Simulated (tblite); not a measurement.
Species: C₄H₈N₂O.
Numbering: `[H]/[N:3]=[C:2](/[CH3:1])[CH2:4][NH:5][CH:6]=[O:7]` (hydrogens: H8, H9, H10 on C1; H11 on N3; H12, H13 on C4; H14 on N5; H15 on C6)

Computed with GFN2-xTB (tblite), gas phase: Langevin dynamics at 200 K from the optimised GFN2-xTB geometry, time step 0.5 fs, friction 0.01 fs⁻¹, 2000 steps.

Start geometry:
```
atom  x, y, z in Å
C1     -2.280   -0.377   -0.176
C2     -0.947    0.040    0.356
N3     -0.858    0.461    1.534
C4      0.203   -0.101   -0.629
N5      1.390    0.608   -0.210
C6      2.526   -0.034    0.125
O7      2.686   -1.226    0.081
H8     -2.585    0.287   -0.982
H9     -3.017   -0.337    0.620
H10    -2.223   -1.389   -0.573
H11     0.082    0.711    1.839
H12    -0.113    0.240   -1.621
H13     0.482   -1.158   -0.696
H14     1.332    1.612   -0.135
H15     3.317    0.669    0.445
```

The statistics below take the 31 frames saved every 25 fs from 250 to 1000 fs; their kinetic temperature (all 3N coordinates) averages 205 K.

**Question.** How do the bond lengths spread?

**Answer.** 
| bond | start (Å) | mean (Å) | standard deviation (Å) | shortest (Å) | longest (Å) |
| --- | --- | --- | --- | --- | --- |
| C1–C2 | 1.494 | 1.497 | 0.023 | 1.453 | 1.548 |
| C2=N3 | 1.255 | 1.256 | 0.020 | 1.213 | 1.298 |
| C2–C4 | 1.521 | 1.528 | 0.020 | 1.477 | 1.574 |
| C4–N5 | 1.444 | 1.444 | 0.024 | 1.408 | 1.506 |
| N5–C6 | 1.348 | 1.352 | 0.020 | 1.309 | 1.383 |
| C6=O7 | 1.204 | 1.204 | 0.013 | 1.176 | 1.223 |
| C1–H8 | 1.089 | 1.094 | 0.034 | 1.036 | 1.165 |
| C1–H9 | 1.085 | 1.087 | 0.025 | 1.031 | 1.133 |
| C1–H10 | 1.088 | 1.092 | 0.019 | 1.054 | 1.129 |
| N3–H11 | 1.019 | 1.020 | 0.017 | 0.981 | 1.052 |
| C4–H12 | 1.095 | 1.095 | 0.021 | 1.029 | 1.129 |
| C4–H13 | 1.095 | 1.099 | 0.026 | 1.037 | 1.152 |
| N5–H14 | 1.008 | 1.011 | 0.018 | 0.982 | 1.049 |
| C6–H15 | 1.106 | 1.105 | 0.019 | 1.072 | 1.138 |

**Question.** Follow the torsions C1–C2–C4–N5, C2–C4–N5–C6 and C4–N5–C6–O7 through every second one of these frames.

**Answer.** 
```tsv
t (fs)	C1–C2–C4–N5 (°)	C2–C4–N5–C6 (°)	C4–N5–C6–O7 (°)
250	178	121	-11
300	176	102	18
350	173	116	3
400	-178	119	-10
450	-171	104	13
500	178	117	9
550	165	120	-3
600	152	122	-4
650	160	119	9
700	166	123	-4
750	164	132	-13
800	169	115	12
850	162	112	1
900	170	94	11
950	-173	92	-7
1000	-176	74	14
```

Largest departure from the start value over all these frames: C1–C2–C4–N5 23° (start 166°), C2–C4–N5–C6 40° (start 114°), C4–N5–C6–O7 16° (start 2°).

The run is classical and short, so these are rough statistics of one trajectory.

What follows is the cost of the whole dynamics run. The run took 9.6 s on an Arm Neoverse V1 with one thread, shared host, and the process peaked at 0.18 GiB of memory.
